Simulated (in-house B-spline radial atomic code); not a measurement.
Ionisation energies with and without relativity, with size and susceptibility from the Dirac run. Dirac energy differences include first-order Breit, QED and recoil terms. NIST's values go from ground level to ground level; the uncertainty of those that are theory runs from under 0.1 % in few-electron ions to several per cent in heavy many-electron ones. Computed with a B-spline radial code for spherical atoms: non-relativistic Hartree-Fock and Dirac-Hartree-Fock, averages of the configuration (point nuclei without relativity, finite nuclei with it).

For ions that NIST doesn't list, the configuration is carried over from the isoelectronic series.

```csv
ion,configuration,configuration after,ionisation non-relativistic (eV),ionisation Dirac Breit and QED (eV),tabulated value (eV),tabulated kind,radius at density 0.001 (bohr),diamagnetic susceptibility (10⁻⁶ cm³/mol)
Es6+,[Rn] 5f7,[Rn] 5f6,105.67,93.55,97,tabulated theory,2.973,-30.979
Fm6+,[Rn] 5f8,[Rn] 5f7,108.15,95.58,93,tabulated theory,2.945,-30.738
Md6+,[Rn] 5f9,[Rn] 5f8,110.61,97.56,96,tabulated theory,2.918,-30.488
No6+,[Rn] 5f10,[Rn] 5f9,113.04,99.51,97,tabulated theory,2.891,-30.232
Lr6+,[Rn] 5f11,[Rn] 5f10,115.45,101.41,96,tabulated theory,2.866,-29.971
Rf6+,[Rn] 5f12,[Rn] 5f11,117.83,103.27,102,tabulated theory,2.841,-29.707
Db6+,[Rn] 5f13,[Rn] 5f12,120.19,105.10,98.9,tabulated theory,2.817,-29.44
Sg6+,[Rn] 5f14,[Rn] 5f13,122.54,106.89,109,tabulated theory,2.794,-29.172
Bh6+,[Rn] 5f14 6d1,[Rn] 5f14,?,?,?,semi-empirical,?,?
Hs6+,[Rn] 5f14 6d2,[Rn] 5f14 6d1,?,?,?,semi-empirical,?,?
Mt6+,[Rn] 5f14 6d3,[Rn] 5f14 6d2,?,?,-,-,?,?
Ds6+,[Rn] 5f14 6d4,[Rn] 5f14 6d3,83.40,80.35,-,-,3.079,-32.513
```

Task: Fill in the row of Bh6+.

Result: ionisation non-relativistic (eV): 75.30; ionisation Dirac Breit and QED (eV): 72.53; tabulated value (eV): 74.9; radius at density 0.001 (bohr): 2.961; diamagnetic susceptibility (10⁻⁶ cm³/mol): -30.237.

Task: Fill in the row of Hs6+.

Result: ionisation non-relativistic (eV): 78.00; ionisation Dirac Breit and QED (eV): 75.13; tabulated value (eV): 78.1; radius at density 0.001 (bohr): 3.039; diamagnetic susceptibility (10⁻⁶ cm³/mol): -31.133.

Task: Fill in the row of Mt6+.

Result: ionisation non-relativistic (eV): 80.70; ionisation Dirac Breit and QED (eV): 77.73; radius at density 0.001 (bohr): 3.071; diamagnetic susceptibility (10⁻⁶ cm³/mol): -31.884.

Cost: 48 timed runs behind this needed 0.09 to 2.7 s of wall time each (median 0.55 s), on one thread (processor not recorded).
